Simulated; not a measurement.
Ionisation ladder of carbon, from C+ to C5+. Each ion is in the ground configuration listed by NIST, and IE = E(next ion) - E(this ion), with E = 0 for the bare nucleus. Calculated with a radial shooting solver on a logarithmic mesh with Libxc functionals: scalar-relativistic Kohn-Sham, PBEsol, spin-unpolarised, spherical densities, finite nucleus; Fermi nuclear charge, rms radius 2.4702 fm.

| species | configuration | E (hartree) | IE, Delta-SCF (eV) | -e(HOMO) (eV) | HOMO | IE, NIST (eV) | kind | error (eV) |
|---|---|---|---|---|---|---|---|---|
| C+ | [He] 2s2 2p1 | -37.19688 | 24.019 | 16.907 | 2p | 24.383 | exp. | -0.365 |
| C2+ | [He] 2s2 | -36.31422 | 47.964 | 40.178 | 2s | 47.888 | exp. | +0.076 |
| C3+ | [He] 2s1 | -34.55158 | 63.425 | 55.834 | 2s | 64.494 | exp. | -1.069 |
| C4+ | [He] | -32.22076 | 397.78 | 356.18 | 1s | 392.09 | theory | +5.7 |
| C5+ | 1s1 | -17.60252 | 478.99 | 439.74 | 1s | 489.99 | theory | -11.0 |

Reference values: NIST Atomic Spectra Database (exp. = measured, semi-emp. = semi-empirical, theory = theoretical value adopted there). The ionisation energy per charge of the ion left behind rises most, in proportion, at C4+ ([He]), from 15.856 to 79.557 eV. Against the entries that are not theoretical the mean signed error is -1.0 % and the largest -1.7 %. Spin polarisation and multiplet splitting are left out, so open shells lie too high by an amount that depends on their filling.

Beside tabulated values, note that spin-unpolarised runs miss the spin-polarisation part of the exchange energy of open shells.

Cost: 5 timed runs behind this needed 0.02 to 3.4 s of wall time each (median 0.03 s), on one thread (processor not recorded).
